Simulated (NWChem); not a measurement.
Molecule: GaH$_{5}$SO; SMILES of its parts S.[OH][GaH2]

```xyz
8

Ga     0.3837     0.7731     0.0054
H      1.0457     1.0567     1.4014
H      1.0510     0.8662    -1.4081
O     -1.4426     0.8499    -0.0588
H     -1.8454     1.1910     0.7459
S      0.0308    -1.9078     0.0534
H     -1.2001    -1.3273     0.0000
H      0.1029    -2.0277    -1.2902
```
Atoms are numbered in this order, from 1.

Results from NWChem. All runs use the structure optimised with PBE0/def2-SVP.

Task: What does the run give for KT2/def2-SVP? Quantities: highest occupied level (eV); orbital gap (eV); dipole (D).

Result: The highest occupied level (eV) is -6.26, the orbital gap (eV) is 5.31 and the dipole (D) comes out as 1.75.
